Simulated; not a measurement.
The gallium ion Ga28+, configuration 1s1.5 2s1.5 (fractional occupations, a model configuration). All-electron calculation, Dirac Kohn-Sham, HCTH/407, spin-unpolarised, spherical densities, finite nucleus; Fermi nuclear charge, rms radius 3.9973 fm. Program: a radial shooting solver on a logarithmic mesh with Libxc functionals.

Unscreened Slater integrals over Kohn-Sham orbitals (eV). Large and small components are both included. Empty in this configuration: 2p1/2.

F0(2s1/2,2s1/2): 124.87
F0(2s1/2,1s1/2): 175.10
G0(2s1/2,1s1/2): 18.263
F0(2s1/2,2p1/2): 134.05
G1(2s1/2,2p1/2): 73.506
F0(1s1/2,1s1/2): 532.90
F0(1s1/2,2p1/2): 201.13
G1(1s1/2,2p1/2): 39.203
F0(2p1/2,2p1/2): 149.10

Run time: the calculation behind this took 0.06 s on one thread (processor not recorded).
